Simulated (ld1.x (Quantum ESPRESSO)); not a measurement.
**No: excitation energies, all-electron against ultrasoft**

ld1.x (Quantum ESPRESSO) 7.5 input, shortened:

```
&input
   title='No', zed=102., rel=1, dft='PBE', iswitch=3,
   config='[Rn] 5f13 6d1 7s1.5 7p0'
 /
 &inputp
   pseudotype=3, tm=.true., lloc=-1, rcloc=2.20,
   nlcc=.true., rcore=1.95
 /
6
7S  1  0   1.50   0.00  2.90  3.25  0.0
7S  1  0   0.00   0.20  2.90  3.25  0.0
7P  2  1   0.00   0.00  3.00  3.45  0.0
7P  2  1   0.00   0.15  3.00  3.45  0.0
6D  3  2   1.00   0.00  2.05  2.70  0.0
6D  3  2   0.00   0.65  2.05  2.70  0.0
 &test
   configts(1)='6d1 7s1.5 7p0'
 /
```

Energies are relative to the spin-unpolarised reference configuration 6d1 7s1.5 7p0; without spin polarisation the order of configurations can differ from experiment. Not all tests gave a result: test run stopped at test 4 of 7 (negative rho).

```tsv
valence configuration	charge	ΔE all-electron (eV)	error AE − PS (meV)
6d1 7s2 7p0	0	-3.212	+0.3
6d1 7s1 7p0	+1	4.645	-6.9
6d1 7s0 7p0	+2	18.633	-71
```

Note: ghost states, extra bound levels that the all-electron valence spectrum of the same l lacks: s at -42.4 eV, p at -22.4 eV, d at -21.5 eV. A true bound ghost makes a file unfit for plane-wave use.

Cost: the run behind this needed 1.8 s of wall time on one thread (processor not recorded).
